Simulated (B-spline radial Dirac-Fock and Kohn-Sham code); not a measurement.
**Bh³⁺: non-radiative channels of the N7 vacancy**

System: Bh³⁺ in the configuration 1s2 2s2 2p6 3s2 3p6 3d10 4s2 4p6 4d10 4f14 5s2 5p6 5d10 5f14 6s2 6p6 6d4 (predicted ground configuration).

Input of the calculation (task.json; shells as n, l, electrons):

```json
{"items": [{
  "Z": 107,
  "q": 3,
  "cfg": [[1, 0, 2], [2, 0, 2], [2, 1, 6], [3, 0, 2], [3, 1, 6], [3, 2, 10], [4, 0, 2], [4, 1, 6], [4, 2, 10], [4, 3, 14], [5, 0, 2], [5, 1, 6], [5, 2, 10], [5, 3, 14], [6, 0, 2], [6, 1, 6], [6, 2, 4]],
  "A": 270,
  "rrms": 5.9733,
  "do": ["binding", "quiet", "decay"],
  "holes": ["K", "L1", "L2", "L3", "M1", "M2", "M3", "M4", "M5", "N1", "N2", "N3", "N4", "N5", "N6", "N7"]
}]}
```

Run with: `python xray_run.py task.json out`

Level of theory: one-electron (LDA, Dirac) transition rates at Dirac-Fock energies; a radial B-spline solver. Kinetic energies are configuration averages from the vacuum level; the two-hole energies are estimated from single-hole states.

```csv
transition,kinetic energy (eV),width (meV),share (%)
N7-O1O6,70.91,23.0,1.7
N7-O1O7,75.15,105,8.0
N7-O3O4,127.5,61.6,4.7
N7-O3O5,151.9,107,8.1
N7-O2O7,175.4,86.1,6.5
N7-O4O5,297.7,12.5,0.9
N7-O3O6,323.6,19.7,1.5
N7-O3O7,328.2,148,11.3
N7-O4O7,475.4,132,10.0
N7-O5O6,493.9,9.91,0.8
N7-O5O7,499.3,170,12.9
N7-O7P1,609.0,17.4,1.3
N7-O7P2,644.8,15.9,1.2
N7-O6O7,671.0,161,12.2
N7-O7O7,675.5,167,12.7
N7-O7P3,675.7,22.8,1.7
```

The listed channels hold 96 % of the non-radiative rate. Summed by principal shells, of 1.32 eV in all: NOO 92.3 %, NOP 7.6 %.
